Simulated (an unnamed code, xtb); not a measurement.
**Isomers of C5H8BCl in order of energy**

9 gas-phase structures of C5H8BCl, from a drawn sample of its isomers (lower ones may exist). Each was relaxed with GFN2-xTB; where two conformers were screened, the lower at r2SCAN-D4/def2-SVP is listed:

A. `C#CB(Cl)CCC`, a singlet
B. `BC1=C[C@H](CCl)C1`, a singlet
C. `CB[C@@H]1C/C1=C\Cl`, a singlet
D. `B[C@@H]1[C@H](Cl)C12CC2`, a singlet
E. `CC#CBCCCl`, a singlet
F. `CC#CB(Cl)CC`, a singlet
G. `C=C(C)BC(=C)Cl`, a singlet
H. `CCC#CCBCl`, a singlet
I. `C=CC(=C)CBCl`, a singlet

**Question.** Which do you expect lowest at r2SCAN-D4/def2-SVP, and how would the others follow?

**Answer.** Calculated order at r2SCAN-D4/def2-SVP: F (0.0), I (7.4), A (9.3), H (21.5), G (36.1), E (38.3), C (45.9), B (52.0), D (60.6) kcal/mol.

Energies above the lowest of each column, in kcal/mol; the last columns are at B3LYP-D3(BJ)/def2-SVP geometries and were run for some of them only (a dash: not run or not comparable):

| structure | GFN2-xTB | HF/STO-3G | r2SCAN-D4/def2-SVP | B3LYP-D3(BJ)/def2-SVP | CCSD(T)/def2-SVP + ΔMP2/def2-TZVPP |
| --- | --- | --- | --- | --- | --- |
| F | 0.0 | 0.0 | 0.0 | 0.0 | 0.0 |
| I | 1.4 | 29.2 | 7.4 | 5.4 | 5.0 |
| A | 8.5 | 9.0 | 9.3 | 8.1 | 6.2 |
| H | 2.8 | 19.7 | 21.5 | – | – |
| G | 28.4 | 49.4 | 36.1 | – | – |
| E | 24.2 | 34.6 | 38.3 | – | – |
| C | 26.1 | 51.9 | 45.9 | – | – |
| B | 20.5 | 42.8 | 52.0 | – | – |
| D | 22.1 | 57.5 | 60.6 | – | – |

Every level run on F puts it lowest or level with the lowest. Flexible structures stand in one conformer each, not always the lowest. Frequencies (GFN2-xTB) were run for A, F, I alone. ΔMP2 is the change of the MP2 energy from the smaller to the larger basis.

Over these structures GFN2-xTB departs from r2SCAN-D4/def2-SVP by 10.6 kcal/mol on average once a common shift is removed. The r2SCAN-D4/def2-SVP energy: about 1.9 s on a shared host (unnamed code).

Hardware for the timed runs behind this: 4 threads of Arm Neoverse V1. The machines were shared with other jobs. The unnamed code was a development build.
